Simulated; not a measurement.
Task: These are the eigenvalues of the occupied orbitals of an atom or ion with whole-number occupations (eV). Calculated with a radial shooting solver on a logarithmic mesh with Libxc functionals: scalar-relativistic Kohn-Sham, LDA (Slater exchange, VWN5 correlation), spin-polarised, spherical densities, finite nucleus; Fermi nuclear charge, rms radius of each element as measured or else 0.836 A^(1/3) + 0.57 fm.

1s down: -174058.3
1s up: -174058.3
2s up: -34850.77
2s down: -34850.66
2p up: -26881.12
2p down: -26881.02
3s up: -9281.031
3s down: -9280.980
3p up: -7142.289
3p down: -7142.238
3d up: -5737.352
3d down: -5737.274
4s up: -2630.638
4s down: -2630.546
4p up: -1937.257
4p down: -1937.168
4d up: -1402.441
4d down: -1402.339
4f up: -890.2079
4f down: -890.1111
5s up: -695.9447
5s down: -695.7456
5p up: -467.0622
5p down: -466.8728
5d up: -275.9306
5d down: -275.7151
6s up: -162.6578
6s down: -161.7018
6p up: -104.3059
6p down: -102.6548
5f up: -100.7807
5f down: -100.3041
6d up: -58.0370

Which element is it, and in what charge state? The configuration may be excited. Open shells, if any, are filled with parallel spins first.

Result: Z = 108, hassium, charge +5: Hs5+ in [Rn] 5f14 6d3. The list shows which subshells hold electrons but not how many an open one holds; the 1s level, -6396.5 hartree, gives Z - s = 113.1 by -(Z - s)^2/2, which with screening and relativity narrows Z to a few neighbours, and the depths of the outer levels then fix element, charge and occupations together.

The run behind this took 0.38 s (wall time) on one thread (processor not recorded).
